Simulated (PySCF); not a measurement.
**A computed series M(CN)3**

Computed with PySCF 2.14.0, PBE0, def2-SVP on the ligands, density fitting, scalar-relativistic core potentials, no spin-orbit coupling, vacuum. Each member is relaxed from one template within its symmetry. Distances are means of the shortest metal–ligand contacts, charges and spins Mulliken's; removal energies are rigid, with the ligand's formal charge and no counterpoise, so too large; for an anion taken off a cation in vacuum most of it is the attraction of opposite charges, and multiply charged cations can part far more cheaply with an electron moved from ligand to metal. lcecp potentials hold a fixed number of 4f electrons in the core, out of states, spins and gaps.

```
metal      basis on the metal  point group  M–CN (Å)  charge on M (e)  dipole (D)  removal of one CN (eV)  strongest infrared band, degenerate modes summed (cm⁻¹)  unstable modes (below −25 cm⁻¹)
   Nd  lcecp-1-SVP with ECP49          D3h     2.409             1.42        0.00                    8.61                                                        –                         1 (soft)
```

(1) Order these by the M–CN distance, lowest first.
A. Tm, lcecp-1-SVP with ECP58
B. Dy, lcecp-1-SVP with ECP55
C. Tl, def2-SVP with ECP60
D. Eu, lcecp-1-SVP with ECP52
E. La, def2-SVP with ECP46

(2) What else do they give?

Members with unstable modes aren't minima as they stand: saddle points kept by symmetry or, where the modes are soft, flat surfaces and noise. Moved off a saddle point of the template and relaxed again: La. One start shape was tried for each, so a minimum needn't be the lowest isomer.

Results:

(1) C (2.126), A (2.311), B (2.345), D (2.383), E (2.482).

(2) 
```json
{"metal": "La", "basis on the metal": "def2-SVP with ECP46", "point group": "C3v", "M–CN (Å)": "2.482", "charge on M (e)": "1.41", "dipole (D)": "4.88", "removal of one CN (eV)": "8.37", "strongest infrared band, degenerate modes summed (cm⁻¹)": "356", "unstable modes (below −25 cm⁻¹)": "0"}
{"metal": "Eu", "basis on the metal": "lcecp-1-SVP with ECP52", "point group": "D3h", "M–CN (Å)": "2.383", "charge on M (e)": "1.44", "dipole (D)": "0.00", "removal of one CN (eV)": "8.77", "strongest infrared band, degenerate modes summed (cm⁻¹)": "367", "unstable modes (below −25 cm⁻¹)": "0 (lowest -23 cm⁻¹, within noise)"}
{"metal": "Dy", "basis on the metal": "lcecp-1-SVP with ECP55", "point group": "D3h", "M–CN (Å)": "2.345", "charge on M (e)": "1.42", "dipole (D)": "0.00", "removal of one CN (eV)": "8.95", "strongest infrared band, degenerate modes summed (cm⁻¹)": "371", "unstable modes (below −25 cm⁻¹)": "0 (lowest -10 cm⁻¹, within noise)"}
{"metal": "Tm", "basis on the metal": "lcecp-1-SVP with ECP58", "point group": "D3h", "M–CN (Å)": "2.311", "charge on M (e)": "1.39", "dipole (D)": "0.00", "removal of one CN (eV)": "9.11", "strongest infrared band, degenerate modes summed (cm⁻¹)": "2287", "unstable modes (below −25 cm⁻¹)": "0"}
{"metal": "Tl", "basis on the metal": "def2-SVP with ECP60", "point group": "D3h", "M–CN (Å)": "2.126", "charge on M (e)": "0.59", "dipole (D)": "0.00", "removal of one CN (eV)": "9.92", "strongest infrared band, degenerate modes summed (cm⁻¹)": "2340", "unstable modes (below −25 cm⁻¹)": "0"}
```

Time and hardware: 24 timed runs behind this (inputs of 7 atoms) took 0.8 s to 3.7 min of wall time each (median 27 s), on 2 threads of various Arm Neoverse and Intel Xeon processors. The hosts were shared, so the times are rough.
